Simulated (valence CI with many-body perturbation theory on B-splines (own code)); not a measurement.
## Ac66+: one-electron terms

Computed by valence CI with perturbative core correlation (CI+MBPT): five valence electrons over a frozen Dirac-Fock core [Ar], a basis of 7 s, 7 p, 8 d, 6 f, 4 g, 1 h functions for each j, with the one-electron correlation potential Σ1, the two-electron term Σ2, the three-electron term Σ3, Breit, model QED; selected CI, second order for the rest, scaled by the run's own slope (own B-spline code, finite nucleus).

The last digits are not significant, and no measured levels were compared; by estimate large intervals hold to a few tenths of a per cent, small ones and those within an open d or f shell to about a per cent. Excitations out of the core, of the other parity, are not computed and may begin above about 321 eV (a cautious bound); beyond it only levels of the ground parity were kept, without lifetimes. Only levels of the ground parity were solved; by the run's estimate the other parity begins above the list, which can be wrong where configurations are misplaced.

These are the spectroscopic orbitals of the CI (the correlating ones are not listed), shaped by the core and the other valence electrons. h is the expectation value of the core's Dirac-Fock operator, without the valence repulsion; Σ1 is computed up to l = 3 at one energy for each symmetry, that of its lowest orbital but kept below the first core excitation, so for empty shells it is not the orbital's own correlation shift; Breit and QED include the response of the core.

| Orbital | h (hartree) | Σ1 (cm⁻¹) | Breit (cm⁻¹) | QED (cm⁻¹) | ⟨r⟩ (bohr) |
| --- | --- | --- | --- | --- | --- |
| 4s1/2 | -191.31 | -8998 | 33185 | 26328 | 0.2878 |
| 5s1/2 | -117.59 | -3456 | 15945 | 13004 | 0.4684 |
| 6s1/2 | -79.54 | -1735 | 8685 | 7269 | 0.6947 |
| 4p1/2 | -187.01 | -11488 | 52799 | 2983 | 0.2812 |
| 5p1/2 | -115.46 | -4182 | 25916 | 1508 | 0.4641 |
| 6p1/2 | -78.334 | -2068 | 14175 | 853 | 0.6928 |
| 4p3/2 | -174.86 | -10002 | 27382 | 4496 | 0.3025 |
| 5p3/2 | -109.51 | -3899 | 13785 | 2299 | 0.4905 |
| 6p3/2 | -74.985 | -1976 | 8754 | 1312 | 0.7246 |
| 3d3/2 | -311.94 | -22722 | 64497 | -3749 | 0.1321 |
| 4d3/2 | -169.32 | -11699 | 24722 | -1000 | 0.2825 |
| 5d3/2 | -106.8 | -4555 | 12110 | -435 | 0.4758 |
| 3d5/2 | -305.09 | -19202 | 34960 | -240 | 0.1366 |
| 4d5/2 | -166.65 | -10718 | 13426 | 262 | 0.2880 |
| 5d5/2 | -105.46 | -4091 | 6553 | 185 | 0.4826 |
| 4f5/2 | -161.75 | -29186 | 4561 | -950 | 0.2537 |
| 5f5/2 | -103.19 | -11306 | 2008 | -448 | 0.4517 |
| 4f7/2 | -160.72 | -20946 | 893 | -353 | 0.2563 |
| 5f7/2 | -102.64 | -8161 | 537 | -144 | 0.4548 |
| 5g7/2 | -101.28 |  | 426 | -148 | 0.4045 |
| 5g9/2 | -101.01 |  | -9.2 | 5.1 | 0.4062 |

Among the shells of the start configuration 3d5, Σ1 is largest in size for 3d3/2, where it is 0.033 % of h.

Lowest root of each symmetry, sizes in configuration state functions:

```csv
J,Parity,Roots,Reference,Variational,Second order,Change by selected CI (cm⁻¹),Change by second order (cm⁻¹)
1/2,even,4,74,17744,1795,-24764,-2
3/2,even,7,127,25655,74948,-22608,-38
5/2,even,10,152,26961,145751,-23019,-117
7/2,even,7,137,24709,22899,-21676,-231
9/2,even,5,107,25071,18952,-22536,-191
11/2,even,3,67,25135,11119,-21292,-43
13/2,even,1,35,19679,6519,-19980,-9
```

Timing: the run behind this took 43 s of wall time on one thread of Intel Xeon at 2.3 GHz. The host was shared, so the time is rough.
